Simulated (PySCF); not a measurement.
Unrelated species, one level of theory. Method used: TDDFT B3LYP/def2-SVPD, vertical, gas phase, core orbitals frozen in the response, def2 core potentials past Kr (PySCF). Geometries: PBE0-D3(BJ)/def2-SVP; one conformer of each isolated species. Triplets are in the Tamm–Dancoff approximation. 'Strongest' means the level of largest summed f among the lowest 10 singlets; it needn't be the same kind of state in each. Atoms past krypton carry core potentials; spin–orbit coupling is left out.

**Question.** Rank by computed lowest singlet excitation energy, lowest first.
A. `CB(C)C[SiH3]`
B. `N[SiH2]B(Cl)Cl`
C. `C[CH2][In]([CH2]C)([CH2]C)<-[O]=C(C)C`
D. `C=[CH][InH2]`

**Answer.** C (3.23 eV), B (4.14 eV), D (4.27 eV), A (6.27 eV).

| SMILES | S1 (eV) | T1 (eV) | LUMO (eV) | strongest (eV) | first f ≥ 0.01 (nm) | α (au) | S1 mainly |
| --- | --- | --- | --- | --- | --- | --- | --- |
| C[CH2][In]([CH2]C)([CH2]C)<-[O]=C(C)C | 3.23 | 3.20 | -1.76 | 4.82 | 257 | 157.8 | H→L (97%) |
| N[SiH2]B(Cl)Cl | 4.14 | 3.73 | -2.29 | 6.44 | 207 | 79.0 | H→L (98%) |
| [H][In]([H])[CH]=C | 4.27 | 4.07 | -2.04 | 6.77 | 195 | 65.6 | H→L (99%) |
| CB(C)C[SiH3] | 6.27 | 5.76 | -0.70 | 8.01 | 198 | 81.1 | H→L (94%) |

H and L stand for HOMO and LUMO.

- `C[CH2][In]([CH2]C)([CH2]C)<-[O]=C(C)C`: Löwdin shares by element: HOMO carbon 56% or more, indium 17% (atoms not listed hold the other 28%); LUMO carbon 55% or more, oxygen 30%.
- `N[SiH2]B(Cl)Cl`: Löwdin shares by element: HOMO nitrogen 58%, hydrogen 15% or more, silicon 15%; LUMO boron 48%, chlorine 35%, silicon 12%.
- `[H][In]([H])[CH]=C`: Löwdin shares by element: HOMO carbon 57%, indium 15%, hydrogen 10% or more (atoms not listed hold the other 17%); LUMO indium 70%, hydrogen 16% or more, carbon 8% or more.
- `CB(C)C[SiH3]`: Löwdin shares by element: HOMO carbon 40% or more, boron 20%, silicon 12% (atoms not listed hold the other 28%); LUMO boron 36%, carbon 23% or more, silicon 11% (atoms not listed hold the other 31%).

Time and hardware: 4 timed runs behind this (TDDFT B3LYP/def2-SVPD; inputs of 8 to 32 atoms) took 35 s to 3.4 min of wall time each, on 1 to 2 threads of Arm Neoverse V1 or Intel Xeon Platinum 8259CL (where recorded). Some hosts were shared, so the times are rough.
